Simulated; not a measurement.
All-electron atom: the nobelium ion No3+ in [Rn] 5f13 (the NIST ground configuration). Calculated with a radial shooting solver on a logarithmic mesh with Libxc functionals: scalar-relativistic Kohn-Sham, PBE, spin-polarised, spherical densities, finite nucleus; open shells are filled with parallel spins first (spin-orbit coupling, left out, can overturn this in heavy ions); Fermi nuclear charge, rms radius 5.9 fm (estimated from 0.836 A^(1/3) + 0.57 fm).

Unscreened Slater integrals over Kohn-Sham orbitals (hartree). They are taken over the spin-up orbitals.

\begin{tabular}{lr}
integral & value \\ \hline
F0(5f,5f) & 0.90687 \\
F2(5f,5f) & 0.44973 \\
F4(5f,5f) & 0.29399 \\
F6(5f,5f) & 0.21607 \\
F0(5f,6p) & 0.68763 \\
F2(5f,6p) & 0.29252 \\
G2(5f,6p) & 0.17922 \\
G4(5f,6p) & 0.13383 \\
F0(5f,6s) & 0.80803 \\
G3(5f,6s) & 0.24190 \\
F0(6p,6p) & 0.59885 \\
F2(6p,6p) & 0.32795 \\
F0(6p,6s) & 0.65954 \\
G1(6p,6s) & 0.39871 \\
F0(6s,6s) & 0.75403 \\
\end{tabular}

Derived for the open shells (J is the average intra-shell exchange parameter used in DFT+U). 5f: F4/F2 = 0.654, F6/F2 = 0.480, J = (286 F2 + 195 F4 + 250 F6)/6435 = 0.03729 hartree.

Cost: the calculation behind this needed 0.45 s of wall time on one thread (processor not recorded).
